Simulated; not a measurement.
`N[BH][GeH]([OH])[F]` + `NC[SiH3]` → `NBC(N)[SiH3]` + `[OH][GeH2][F]`  (formal exchange of groups at a B–Ge bond)

Isolated molecules relaxed with PBE0-D4/def2-TZVP; ΔE leaves out vibrations. CBS: MP2 limit from def2 TZ/QZ plus the TZ coupled-cluster correction, frozen cores. Functionals use def2-TZVPP. B3LYP here is the variant with VWN-RPA as its local correlation; programs differ in this. For Ge outer-core shells are correlated without core-valence functions, which leaves a few kJ/mol of doubt a bond. Scalar relativity is left out up to krypton. One conformer a species, not always the lowest.

| level | ΔE (kcal/mol) | difference from CCSD(T)/CBS |
| --- | --- | --- |
| B3LYP-D4 | 0.6 | -0.1 |
| B2PLYP | 0.7 | 0.0 |
| PBE | 1.9 | 1.2 |
| B3LYP | 1.7 | 1.0 |
| HF/def2-TZVPP | -0.9 | -1.6 |
| SCS-MP2/def2-TZVPP | -0.4 | -1.1 |
| CCSD(T)/def2-TZVPP | 0.1 | -0.6 |
| HF/def2-QZVPP | -1.3 | -2.0 |
| MP2/def2-QZVPP | -0.7 | -1.4 |
| CCSD/CBS(def2) | 0.7 | 0.0 |
| CCSD(T)/CBS | 0.7 | 0 |

Largest T1 diagnostic among the species: 0.013.

The D4 term adds −1.0 kcal/mol with B3LYP and −0.6 kcal/mol with PBE0; it sums over pairs of atoms, weighted by their polarisabilities, and B3LYP, whose exchange is more repulsive, gets the larger term. From PBE to PBE0 (25 % exact exchange), in def2-TZVPP and without D4, ΔE moves by −1.0 kcal/mol.

CCSD(T)/CBS has its own doubt, a few kJ/mol and more with outer-core shells, so smaller differences from it don't rank the levels.

Wall times of runs on species here (6 to 14 atoms): PBE0-D4/def2-TZVPP single point (4 runs), 1.5 to 4 s each on 2 to 4 threads; CCSD(T)/def2-TZVPP single point (4 runs), 2.6 s to 5.3 min each on 2 to 4 threads, plus one NVIDIA H100 GPU for one of the runs. They ran on various AMD EPYC and Arm Neoverse processors. The hosts and some GPUs were shared, and the program was a development build.
